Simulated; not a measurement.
Results of a calculation; reference values are marked as such.
The nuclear charge of the radium ion Ra2+ is varied continuously with 86 electrons held in [Rn]. Level of theory: Dirac Kohn-Sham, LDA (Slater exchange, Perdew-Wang correlation), spin-unpolarised, spherical densities, finite nucleus; Fermi nuclear charge, rms radius 5.7211 fm (a radial shooting solver on a logarithmic mesh with Libxc functionals). By the Hellmann-Feynman theorem dE/dZ = E(electron-nucleus)/Z, the electronic potential at the nucleus (averaged over a nucleus of fixed radius).

\begin{tabular}{lrrrrr}
Z & E (hartree) & E(electron-nucleus)/Z (hartree) & HOMO & e(HOMO) (eV) & <r> HOMO (bohr) \\ \hline
87.5 & -24663.7238 & -719.685 & 6p3/2 & -21.647 & 2.220 \\
87.75 & -24844.0767 & -723.140 & 6p3/2 & -24.425 & 2.174 \\
88 & -25025.2946 & -726.605 & 6p3/2 & -27.287 & 2.131 \\
88.25 & -25207.3802 & -730.081 & 6p3/2 & -30.231 & 2.091 \\
88.5 & -25390.3362 & -733.569 & 6p3/2 & -33.254 & 2.053 \\
88.75 & -25574.1654 & -737.067 & 6p3/2 & -36.355 & 2.018 \\
89 & -25758.8707 & -740.577 & 6p3/2 & -39.533 & 1.984 \\
\end{tabular}

The central difference of E at Z = 88 is -726.607 hartree, to compare with the third column; the second derivative is -13.9 hartree.

Cost: 7 timed runs behind this needed 0.15 to 0.16 s of wall time each (median 0.16 s), on one thread (processor not recorded).
